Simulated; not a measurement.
Input:
A basis named .json is the Basis Set Exchange file of that set.

Input:
```yaml
crystal:
  periodic: [false, false, false]
  atoms:
    - {symbol: C, position_ang: [-0.84972708, -0.84703727, 0.07635384]}
    - {symbol: C, position_ang: [-1.00145512, 0.61530386, -0.25263998]}
    - {symbol: C, position_ang: [0.22649702, 0.12658270, 0.45818837]}
    - {symbol: N, position_ang: [1.44803905, 0.08197280, -0.30345838]}
    - {symbol: H, position_ang: [-0.62496805, -1.51695526, -0.74192684]}
    - {symbol: H, position_ang: [-1.46523650, -1.26651742, 0.86044423]}
    - {symbol: H, position_ang: [-1.72098136, 1.19832851, 0.30590941]}
    - {symbol: H, position_ang: [-0.87624038, 0.90478477, -1.28676381]}
    - {symbol: H, position_ang: [0.29173597, 0.37157266, 1.51705422]}
    - {symbol: H, position_ang: [1.92128146, 0.97790048, -0.28980903]}
    - {symbol: H, position_ang: [2.08624664, -0.61201908, 0.06788706]}
basis:
  gaussian:
    orbitals: aug-cc-pVTZ
    fitting: {mean_field: def2-universal-jkfit, correlation: aug-cc-pVTZ-RIFIT.json}
magnetization: {spin_polarized: false}
correlation: {method: mp2, electrons: outside_noble_gas}
```

What final total energy does it print?

-172.88919 Eh (RI-MP2/aug-cc-pVTZ). The basis has 345 functions.
